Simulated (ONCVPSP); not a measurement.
# PBEsol ONCV dataset for actinium, scalar-relativistic all-electron reference.

ONCVPSP 4.0.1 input, shortened (lines: element, Z, core and valence counts, functional; n l f; lmax; l rc ep ncon nbas qcut; lloc lpopt rc5 dvloc0; l nproj debl; icmod fcfact rcfact), PBEsol, scalar-relativistic:

```
  Ac 89.00   13    5  -116133      upf
    1    0    2.00
    2    0    2.00
    2    1    6.00
    3    0    2.00
    3    1    6.00
    3    2   10.00
    4    0    2.00
    4    1    6.00
    4    2   10.00
    4    3   14.00
    5    0    2.00
    5    1    6.00
    5    2   10.00
    6    0    2.00
    6    1    6.00
    6    2    1.00
    7    0    1.75
    7    1    0.25
    3
    0    0.70    0.00    4    8   14.60
    1    2.70    0.00    3    7    4.10
    2    4.00    0.00    4    9    3.60
    3    3.40    0.21    3    6    3.10
    4    5    0.65    4.00
    0    2    3.00
    1    2    3.60
    2    1    2.30
    3    2    2.20
    3    5.25    1.65
```

(1) Is a potential produced?

Answers

(1) No. ONCVPSP 4.0.1 stopped with "ERROR pspot: first pseudo wave function has node, program will stop": the optimised pseudo-wave of the first projector has a node, so the radial equation cannot be inverted for a potential. The 6s radius of 0.70 bohr lies inside the outermost node of the all-electron wave at 0.83 bohr. It happened in the s channel.

Cost: the ONCVPSP run behind this lasted 0.3 s of wall time on one thread (processor not recorded).
